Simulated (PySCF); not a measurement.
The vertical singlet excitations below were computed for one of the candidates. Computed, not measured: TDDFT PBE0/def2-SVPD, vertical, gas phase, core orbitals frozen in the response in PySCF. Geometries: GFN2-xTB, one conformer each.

| state | E (eV) | f |
| --- | --- | --- |
| S1 | 6.60 | 0.266 |
| S2 | 6.77 | 0.013 |
| S3 | 6.89 | 0.0044 |
| S4 | 7.16 | 0.011 |
| S5 | 7.54 | 0.0060 |
| S6 | 7.74 | 0.0082 |

Triplets computed (Tamm–Dancoff): 4.13, 6.39 eV.

Orbital energies (eV): HOMO-3 -9.73, HOMO-2 -8.81, HOMO-1 -8.08, HOMO -7.10, LUMO 0.04, LUMO+1 0.81, LUMO+2 1.09.

**Question.** Which structure fits? All have the formula C7H9F.
A. `C=C(C)[C@@H]1[C@H]2[C@@H](F)[C@@H]12`
B. `C=CC(=C)/C=C/CF`
C. `CC1=C(F)[C@@H]2C[C@@H]2C1`

**Answer.** A. Its S1, at 6.60 eV, is the highest among the candidates; the nearest of the others has S1 at 6.03 eV. S1 is HOMO→LUMO (94%). Löwdin shares by element: HOMO carbon 75% or more (atoms not listed hold the other 25%); LUMO carbon 65% or more, hydrogen 6% or more (atoms not listed hold the other 29%). At the same level the other candidates give, for their lowest levels:
- `C=CC(=C)/C=C/CF`: 5.13 eV (f 0.186); 5.27 eV (f 0.209); 6.02 eV (f 0.173); 6.32 eV (f 0.005); 6.62 eV (f 0.008); T1 2.97 eV; HOMO -6.51, LUMO -1.02 eV
- `CC1=C(F)[C@@H]2C[C@@H]2C1`: 6.03 eV (f 0.005); 6.37 eV (f 0.193); 6.40 eV (f 0.006); 6.78 eV (f 0.008); 7.08 eV (f 0.034); T1 4.19 eV; HOMO -6.39, LUMO 0.66 eV

Shape of the structure used: `[CH2:1]=[C:2]([CH3:3])[C@@H:4]1[C@H:5]2[C@@H:6]([F:7])[C@@H:8]12`: C1–C2–C4–C5 36°.

Run times: 3 timed runs behind this (TDDFT PBE0/def2-SVPD; inputs of 17 atoms) took 48 to 96 s of wall time each, on one thread of Intel Xeon Platinum 8488C (where recorded). Some hosts were shared with other jobs.
